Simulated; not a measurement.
CH9NSi3 (`N[Si@@H]1C[Si@H]1[SiH3]`). Charge 0, multiplicity 1.

```json
{"atom": "N1", "x (Å)": "2.435", "y (Å)": "-0.916", "z (Å)": "1.414"}
{"atom": "Si2", "x (Å)": "1.205", "y (Å)": "0.100", "z (Å)": "0.781"}
{"atom": "C3", "x (Å)": "-0.556", "y (Å)": "-0.329", "z (Å)": "1.217"}
{"atom": "Si4", "x (Å)": "-0.410", "y (Å)": "-0.456", "z (Å)": "-0.710"}
{"atom": "Si5", "x (Å)": "-1.653", "y (Å)": "1.095", "z (Å)": "-1.910"}
{"atom": "H6", "x (Å)": "2.215", "y (Å)": "-1.884", "z (Å)": "1.591"}
{"atom": "H7", "x (Å)": "3.372", "y (Å)": "-0.830", "z (Å)": "1.051"}
{"atom": "H8", "x (Å)": "1.607", "y (Å)": "1.521", "z (Å)": "0.902"}
{"atom": "H9", "x (Å)": "-0.737", "y (Å)": "-1.277", "z (Å)": "1.720"}
{"atom": "H10", "x (Å)": "-1.188", "y (Å)": "0.455", "z (Å)": "1.628"}
{"atom": "H11", "x (Å)": "-0.526", "y (Å)": "-1.864", "z (Å)": "-1.177"}
{"atom": "H12", "x (Å)": "-1.475", "y (Å)": "2.425", "z (Å)": "-1.265"}
{"atom": "H13", "x (Å)": "-3.108", "y (Å)": "0.775", "z (Å)": "-1.924"}
{"atom": "H14", "x (Å)": "-1.181", "y (Å)": "1.183", "z (Å)": "-3.318"}
```

Task: What are the harmonic wavenumbers in cm⁻¹ at PBE0-D4/def2-TZVP (finite differences of forces, unscaled)? (Estimate.)

Result: Computed: 57, 91, 99, 138, 171, 235, 380, 409, 442, 472, 478, 520, 568, 593, 661, 724, 735, 778, 844, 877, 880, 904, 925, 934, 941, 1358, 1581, 2201, 2206, 2215, 2221, 2237, 3106, 3182, 3590, 3682.

Task: Is this a minimum?

Result: Yes, all 36 modes are real.

Task: Give the ideal-gas thermochemistry at 298.15 K and 1 bar (rigid rotor, harmonic oscillator; point group C1, symmetry number 1).

Result: Zero-point energy 247.8 kJ/mol; H(298) − E = 275.7 kJ/mol; entropy 398.3 J/(mol·K), of which translation 168.5, rotation 118.0, vibration 111.8; G(298) − E = 157.0 kJ/mol. Modes under 100 cm⁻¹ are hindered rotations or soft bends, so the harmonic entropy is rough.

Task: And at 400, 500, 600, 800 and 1000 K?

Result: 
```csv
T (K),H − E (kJ/mol),S (J/mol/K),G − E (kJ/mol)
400,292.9,447.7,113.8
500,312.3,490.9,66.9
600,333.6,529.7,15.8
800,380.5,597.0,-97.1
1000,431.7,654.0,-222.3
```

Wall-clock times of runs on this molecule (14 atoms): PBE0-D4/def2-TZVP relaxation, 49 s; PBE0-D4/def2-TZVP vibrational analysis, 4.4 min. They ran on 4 threads of Arm Neoverse V1 (where recorded). Some hosts were shared, and the program was a development build.
